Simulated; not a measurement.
## Nudged elastic band run: H17C40Cl

The input (input.yaml):

```yaml
crystal:
  lattice:
    - [5.048742, 0.0, 0.0]
    - [0.0, 10.097485, 0.0]
    - [0.0, 0.0, 17.1647]
  atoms:
    - { symbol: H, position: [0.4277868, 0.0, 0.0582591] }
    - { symbol: H, position: [0.0722132, 0.0, 0.0582591] }
    - { symbol: H, position: [0.9277868, 0.0, 0.0582591] }
    - { symbol: H, position: [0.5722132, 0.0, 0.0582591] }
    - { symbol: H, position: [0.4277868, 0.25, 0.0582591] }
    - { symbol: H, position: [0.0722132, 0.25, 0.0582591] }
    - { symbol: H, position: [0.9277868, 0.25, 0.0582591] }
    - { symbol: H, position: [0.5722132, 0.25, 0.0582591] }
    - { symbol: H, position: [0.4277868, 0.5, 0.0582591] }
    - { symbol: H, position: [0.0722132, 0.5, 0.0582591] }
    - { symbol: H, position: [0.9277868, 0.5, 0.0582591] }
    - { symbol: H, position: [0.5722132, 0.5, 0.0582591] }
    - { symbol: H, position: [0.4277868, 0.75, 0.0582591] }
    - { symbol: H, position: [0.0722132, 0.75, 0.0582591] }
    - { symbol: H, position: [0.9277868, 0.75, 0.0582591] }
    - { symbol: H, position: [0.5722132, 0.75, 0.0582591] }
    - { symbol: C, position: [0.25, 0.0, 0.0952362] }
    - { symbol: C, position: [0.75, 0.0, 0.0952362] }
    - { symbol: C, position: [0.25, 0.25, 0.0952362] }
    - { symbol: C, position: [0.75, 0.25, 0.0952362] }
    - { symbol: C, position: [0.25, 0.5, 0.0952362] }
    - { symbol: C, position: [0.75, 0.5, 0.0952362] }
    - { symbol: C, position: [0.25, 0.75, 0.0952362] }
    - { symbol: C, position: [0.75, 0.75, 0.0952362] }
    - { symbol: C, position: [0.25, 0.125, 0.1472324] }
    - { symbol: C, position: [0.75, 0.125, 0.1472324] }
    - { symbol: C, position: [0.25, 0.375, 0.1472324] }
    - { symbol: C, position: [0.75, 0.375, 0.1472324] }
    - { symbol: C, position: [0.25, 0.625, 0.1472324] }
    - { symbol: C, position: [0.75, 0.625, 0.1472324] }
    - { symbol: C, position: [0.25, 0.875, 0.1472324] }
    - { symbol: C, position: [0.75, 0.875, 0.1472324] }
    - { symbol: C, position: [-1.802e-05, 0.12481902, 0.19384432] }
    - { symbol: C, position: [0.50001569, 0.12481834, 0.19384176] }
    - { symbol: C, position: [-0.00014711, 0.37481847, 0.20500177] }
    - { symbol: C, position: [0.5001458, 0.37482057, 0.20499773] }
    - { symbol: C, position: [-0.00051212, 0.62443844, 0.19380056] }
    - { symbol: C, position: [0.50050275, 0.62444465, 0.19379319] }
    - { symbol: C, position: [8.135e-05, 0.87528021, 0.20491345] }
    - { symbol: C, position: [0.49991652, 0.87527658, 0.20490909] }
    - { symbol: C, position: [-6.256e-05, 0.00854767, 0.25380223] }
    - { symbol: C, position: [0.50006078, 0.00854763, 0.25379504] }
    - { symbol: C, position: [-4.746e-05, 0.24143234, 0.25399915] }
    - { symbol: C, position: [0.50004279, 0.24142936, 0.25399294] }
    - { symbol: C, position: [-0.00029253, 0.50827681, 0.25370441] }
    - { symbol: C, position: [0.50028008, 0.50828613, 0.2536833] }
    - { symbol: C, position: [0.00032035, 0.74215413, 0.2538947] }
    - { symbol: C, position: [0.49967649, 0.74214552, 0.25387744] }
    - { symbol: C, position: [0.25000354, 0.05606679, 0.293866] }
    - { symbol: C, position: [0.74999423, 0.05566149, 0.29418668] }
    - { symbol: C, position: [0.25000856, 0.19327373, 0.29365784] }
    - { symbol: C, position: [0.74998411, 0.19294119, 0.29349123] }
    - { symbol: C, position: [0.25001455, 0.55611398, 0.29324872] }
    - { symbol: C, position: [0.74998774, 0.55438554, 0.29576439] }
    - { symbol: C, position: [0.25001279, 0.69326408, 0.29396018] }
    - { symbol: C, position: [0.7499947, 0.69313089, 0.29176294] }
    - { symbol: Cl, position: [0.7427048, 0.39729533, 0.44922486] }
    - { symbol: H, position: [0.74646815, 0.48216786, 0.38789759] }
basis:
  ecutwfc: 420.0
kpoints:
  mp_grid: { grid: [2, 1, 1] }
hamiltonian:
  xc: pbe
  dispersion: d3bj
  pseudopotentials: { kind: paw, paw: { folder: soft_1 } }
scf:
  occupations: { method: fermi_dirac, width: 0.02 }
  lower_state_search: "off"
neb:
  images: 5
  f_tol: 0.03
  initial_path: idpp
  max_iterations: 45
  optimiser: fire
  constraints:
    - { sites: [0, 1, 2, 3, 4, 5, 6, 7, 8, 9, 10, 11, 12, 13, 14, 15, 16, 17, 18, 19, 20, 21, 22, 23, 24, 25, 26, 27, 28, 29, 30, 31] }
  final_atoms:
    - { symbol: H, position: [0.42778688, 0.0, 0.0582591] }
    - { symbol: H, position: [0.07221316, 0.0, 0.0582591] }
    - { symbol: H, position: [0.92778692, 0.0, 0.0582591] }
    - { symbol: H, position: [0.5722132, 0.0, 0.0582591] }
    - { symbol: H, position: [0.42778688, 0.25, 0.0582591] }
    - { symbol: H, position: [0.07221316, 0.25, 0.0582591] }
    - { symbol: H, position: [0.92778692, 0.25, 0.0582591] }
    - { symbol: H, position: [0.5722132, 0.25, 0.0582591] }
    - { symbol: H, position: [0.42778688, 0.49999999, 0.0582591] }
    - { symbol: H, position: [0.07221316, 0.49999999, 0.0582591] }
    - { symbol: H, position: [0.92778692, 0.49999999, 0.0582591] }
    - { symbol: H, position: [0.5722132, 0.49999999, 0.0582591] }
    - { symbol: H, position: [0.42778688, 0.74999999, 0.0582591] }
    - { symbol: H, position: [0.07221316, 0.74999999, 0.0582591] }
    - { symbol: H, position: [0.92778692, 0.74999999, 0.0582591] }
    - { symbol: H, position: [0.5722132, 0.74999999, 0.0582591] }
    - { symbol: C, position: [0.25000002, 0.0, 0.09523615] }
    - { symbol: C, position: [0.75000006, 0.0, 0.09523615] }
    - { symbol: C, position: [0.25000002, 0.25, 0.09523615] }
    - { symbol: C, position: [0.75000006, 0.25, 0.09523615] }
    - { symbol: C, position: [0.25000002, 0.49999999, 0.09523615] }
    - { symbol: C, position: [0.75000006, 0.49999999, 0.09523615] }
    - { symbol: C, position: [0.25000002, 0.74999999, 0.09523615] }
    - { symbol: C, position: [0.75000006, 0.74999999, 0.09523615] }
    - { symbol: C, position: [0.25000002, 0.125, 0.1472324] }
    - { symbol: C, position: [0.75000006, 0.125, 0.1472324] }
    - { symbol: C, position: [0.25000002, 0.37499999, 0.1472324] }
    - { symbol: C, position: [0.75000006, 0.37499999, 0.1472324] }
    - { symbol: C, position: [0.25000002, 0.62499999, 0.1472324] }
    - { symbol: C, position: [0.75000006, 0.62499999, 0.1472324] }
    - { symbol: C, position: [0.25000002, 0.87499999, 0.1472324] }
    - { symbol: C, position: [0.75000006, 0.87499999, 0.1472324] }
    - { symbol: C, position: [-0.00364911, 0.12612921, 0.19455521] }
    - { symbol: C, position: [0.50363251, 0.12613551, 0.19455585] }
    - { symbol: C, position: [-0.00016465, 0.37514261, 0.20418965] }
    - { symbol: C, position: [0.50015704, 0.37514972, 0.20417804] }
    - { symbol: C, position: [0.00321757, 0.623697, 0.19451522] }
    - { symbol: C, position: [0.49681841, 0.6237078, 0.19450766] }
    - { symbol: C, position: [-1.883e-05, 0.87490447, 0.2040073] }
    - { symbol: C, position: [0.50000833, 0.87489555, 0.20400459] }
    - { symbol: C, position: [-0.00419072, 0.00661182, 0.25368962] }
    - { symbol: C, position: [0.50417197, 0.00660209, 0.25369246] }
    - { symbol: C, position: [-0.00053006, 0.24204539, 0.25273004] }
    - { symbol: C, position: [0.50050382, 0.24205418, 0.25273379] }
    - { symbol: C, position: [0.00094836, 0.50814138, 0.25293636] }
    - { symbol: C, position: [0.49910079, 0.50814495, 0.25290632] }
    - { symbol: C, position: [0.004047, 0.74332194, 0.25368234] }
    - { symbol: C, position: [0.49596511, 0.74328958, 0.2536483] }
    - { symbol: C, position: [0.24999886, 0.05664695, 0.29213363] }
    - { symbol: C, position: [0.74997926, 0.04687423, 0.29448003] }
    - { symbol: C, position: [0.2499918, 0.1946077, 0.29282575] }
    - { symbol: C, position: [0.74998186, 0.20314491, 0.29968934] }
    - { symbol: C, position: [0.24994735, 0.54609149, 0.30060313] }
    - { symbol: C, position: [0.74997043, 0.55532142, 0.29248436] }
    - { symbol: C, position: [0.24999795, 0.70220964, 0.29399146] }
    - { symbol: C, position: [0.74999552, 0.69352204, 0.2925826] }
    - { symbol: Cl, position: [0.74997039, 0.27213777, 0.3961685] }
    - { symbol: H, position: [0.25027108, 0.50513817, 0.35963749] }
  order_check: true
```

Command:

```bash
$ dft run input.yaml --threads 2 --pin off --max-ram 5120MiB --backend cpu --events-out ev --progress --plain --runs-dir out
```

Output, in part (warnings, iteration lines):

```
NEB end point (image 0): max|allowed force component| = 1.837e-2 eV/Å (the criterion of neb.relax_end_points is 1.000e-2)
NEB end point (image 6): max|allowed force component| = 1.788e-2 eV/Å (the criterion of neb.relax_end_points is 1.000e-2)
NEB iter   1: max|band force component| = 3.494e0 eV/Å  barrier→ = 2.9254 eV  barrier← = 4.5847 eV  Δτ_max = 0.0564 Å  (120 SCF iters)
NEB iter   2: max|band force component| = 2.154e0 eV/Å  barrier→ = 2.7608 eV  barrier← = 4.4202 eV  Δτ_max = 0.0907 Å  (62 SCF iters)
NEB iter   3: max|band force component| = 1.965e0 eV/Å  barrier→ = 2.6652 eV  barrier← = 4.3246 eV  Δτ_max = 0.0308 Å  (66 SCF iters)
NEB iter   4: max|band force component| = 1.500e0 eV/Å  barrier→ = 2.5824 eV  barrier← = 4.2418 eV  Δτ_max = 0.0631 Å  (58 SCF iters)
NEB iter   5: max|band force component| = 1.654e0 eV/Å  barrier→ = 2.5094 eV  barrier← = 4.1688 eV  Δτ_max = 0.0924 Å  (59 SCF iters)
NEB iter   6: max|band force component| = 1.415e0 eV/Å  barrier→ = 2.3690 eV  barrier← = 4.0283 eV  Δτ_max = 0.0288 Å  (61 SCF iters)
NEB iter   7: max|band force component| = 1.432e0 eV/Å  barrier→ = 2.2962 eV  barrier← = 3.9556 eV  Δτ_max = 0.0587 Å  (51 SCF iters)
NEB iter   8: max|band force component| = 1.394e0 eV/Å  barrier→ = 2.2019 eV  barrier← = 3.8613 eV  Δτ_max = 0.0284 Å  (52 SCF iters)
[... lines left out ...]
Error: NEB band did not converge after 45 iterations: max|band force component| = 2.64e-1 eV/Å (threshold 3.0e-2); raise `neb.max_iterations` in a new run, which can start from the last band evaluated (`neb.initial_path`, with `crystal.atoms` and `neb.final_atoms` set to its first and last images), …
```

The run ended unconverged. The band didn't meet its force threshold, so its energies are provisional: the largest band force was still 0.26 eV/Å, and over the last iterations the top stayed at 0.12 eV. Limits of this set-up: coarse k mesh, thin slab, slab without dipole correction.

Final band (atoms are numbered from 1 in the order of the input):

```json
{"image": "0", "path coordinate (Å)": "0.00", "energy (eV)": "0.000", "Cl57–H58 (Å)": "1.36", "C52–Cl57 (Å)": "3.38", "C53–H58 (Å)": "3.08"}
{"image": "1", "path coordinate (Å)": "0.75", "energy (eV)": "0.075", "Cl57–H58 (Å)": "1.31", "C52–Cl57 (Å)": "3.27", "C53–H58 (Å)": "2.76"}
{"image": "2", "path coordinate (Å)": "1.50", "energy (eV)": "0.118", "Cl57–H58 (Å)": "1.30", "C52–Cl57 (Å)": "3.26", "C53–H58 (Å)": "2.40"}
{"image": "3", "path coordinate (Å)": "2.38", "energy (eV)": "0.089", "Cl57–H58 (Å)": "1.35", "C52–Cl57 (Å)": "3.37", "C53–H58 (Å)": "1.87"}
{"image": "4", "path coordinate (Å)": "3.29", "energy (eV)": "-0.551", "Cl57–H58 (Å)": "2.10", "C52–Cl57 (Å)": "3.16", "C53–H58 (Å)": "1.14"}
{"image": "5", "path coordinate (Å)": "4.15", "energy (eV)": "-0.791", "Cl57–H58 (Å)": "2.78", "C52–Cl57 (Å)": "2.34", "C53–H58 (Å)": "1.10"}
{"image": "6", "path coordinate (Å)": "5.01", "energy (eV)": "-1.659", "Cl57–H58 (Å)": "3.51", "C52–Cl57 (Å)": "1.80", "C53–H58 (Å)": "1.09"}
```

Time of the run: 50 min on 2 threads of Arm Neoverse V1, with other jobs on the host, peak memory 2.5 GiB.
